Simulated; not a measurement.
Q: Th9+, configuration [Hg] 6p1. Method: Dirac Kohn-Sham, BLYP, spin-unpolarised, spherical densities, finite nucleus; open shells fill j = l - 1/2 first; Fermi nuclear charge, rms radius 5.7848 fm; computed with a radial shooting solver on a logarithmic mesh with Libxc functionals. Some entries of the table are withheld. Estimate them.

orbital  occ.  eigenvalue (hartree)  <1/r> (bohr^-1)  r(max) (bohr)
1s1/2       2             -4034.609            117.8            (1)
2s1/2       2             -750.7923            29.66        0.05021
2p1/2       2             -724.2993            29.64        0.03601
2p3/2       4             -598.1175            22.22        0.04469
3s1/2       2             -191.2114            10.82         0.1415
3p1/2       2             -179.0199            10.73         0.1311
3p3/2       4             -150.1203            8.776         0.1484
3d3/2       4             -130.3938              (2)         0.1144
3d5/2       6             -124.4613              (3)         0.1190
4s1/2       2             -51.11139            4.633         0.3155
4p1/2       2             -45.62789            4.526            (4)
4p3/2       4             -38.17481            3.852            (5)
4d3/2       4             -29.32402            3.669            (6)
4d5/2       6             -27.94453            3.528            (7)
4f5/2       6             -16.33440            3.251         0.2940
4f7/2       8             -15.98234            3.198         0.2983
5s1/2       2             -14.37663              (8)         0.6601
5p1/2       2             -12.27667            1.933         0.6806
5p3/2       4             -10.54874            1.689         0.7518
5d3/2       4              -7.44196            1.475         0.8172
5d5/2       6              -7.18140            1.426         0.8404
6s1/2       2              -5.36048           0.9397          1.364
6p1/2       1              -4.66264           0.8675          1.460
6p3/2       0              -4.25389           0.7840          1.599

A: 
(1) 1s1/2 r(max) (bohr): 0.008453
(2) 3d3/2 <1/r> (bohr^-1): 8.679
(3) 3d5/2 <1/r> (bohr^-1): 8.275
(4) 4p1/2 r(max) (bohr): 0.3116
(5) 4p3/2 r(max) (bohr): 0.3454
(6) 4d3/2 r(max) (bohr): 0.3336
(7) 4d5/2 r(max) (bohr): 0.3435
(8) 5s1/2 <1/r> (bohr^-1): 2.042

The calculation behind this took 0.18 s on one thread (processor not recorded).
